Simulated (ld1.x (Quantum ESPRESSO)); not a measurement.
## Logarithmic derivatives: scandium, TM

ld1.x (Quantum ESPRESSO) 7.5 input, shortened:

```
&input
   title='Sc', zed=21., rel=1, dft='BP', iswitch=3,
   config='[Ar] 3d1 4s1.75 4p0.25 4f-2'
 /
 &inputp
   pseudotype=2, tm=.true., lloc=0,
   nlcc=.false.
 /
4
4P  2  1   0.25   0.00  3.80  3.80  0.0
3D  3  2   1.00   0.00  1.95  1.95  0.0
4F  4  3  -2.00   0.50  3.70  3.70  0.0
4S  1  0   1.75   0.00  2.55  2.55  0.0
 &test
   configts(1)='3d1 4s1.75 4p0.25'
 /
```

The phase is arctan(r·u′/u) with u = r·R(r), unwrapped; energies in Ry, scanned from -2 to 5 Ry. A pole is an energy at which the radial function vanishes at the test radius. The pseudo phase is shifted by a multiple of π to meet the all-electron one at the reference energy, and phase errors are pseudo minus all-electron; the curves can meet again beyond the range given. Levels narrower than the energy grid can be missing from the lists of poles.

```tsv
channel	radius (bohr)	reference energy (Ry)	poles, all-electron	poles, pseudo	unbroken range about the reference energy with phases within 0.05 rad	phase error 1 Ry above the reference energy (rad)
s	4.10	-0.33	0.16, 3.23	0.15, 2.50	below 0.9	-0.019
p	4.10	-0.13	0.66, 3.80	0.64, 3.71	below 1.5	-0.008
d	4.10	-0.27	-0.21, 1.58, 4.67	-0.21, 1.93	below 0.2	+0.335
f	4.10	0.50	1.84, 4.56	1.86	below 2.6	+0.003
```

Phases in the p channel:

| E (Ry) | all-electron | pseudo |
| --- | --- | --- |
| -2.00 | 1.384 | 1.383 |
| -1.76 | 1.368 | 1.367 |
| -1.52 | 1.349 | 1.348 |
| -1.28 | 1.323 | 1.321 |
| -1.04 | 1.284 | 1.284 |
| -0.80 | 1.224 | 1.223 |
| -0.56 | 1.107 | 1.106 |
| -0.32 | 0.797 | 0.796 |
| -0.08 | -0.349 | -0.349 |
| 0.16 | -1.219 | -1.221 |
| 0.40 | -1.456 | -1.460 |
| 0.64 | -1.565 | -1.570 |
| 0.88 | -1.638 | -1.646 |
| 1.12 | -1.704 | -1.718 |
| 1.36 | -1.785 | -1.812 |
| 1.60 | -1.920 | -1.985 |
| 1.84 | -2.258 | -2.511 |
| 2.08 | -3.407 | -3.829 |
| 2.32 | -4.226 | -4.340 |
| 2.56 | -4.457 | -4.503 |
| 2.80 | -4.557 | -4.583 |
| 3.04 | -4.614 | -4.632 |
| 3.28 | -4.654 | -4.666 |
| 3.52 | -4.684 | -4.694 |
| 3.76 | -4.708 | -4.717 |
| 4.00 | -4.731 | -4.739 |
| 4.24 | -4.753 | -4.761 |
| 4.48 | -4.777 | -4.786 |
| 4.72 | -4.804 | -4.815 |
| 4.96 | -4.839 | -4.855 |

Timing: the calculation behind this needed 2.6 s of wall time on one thread (processor not recorded).
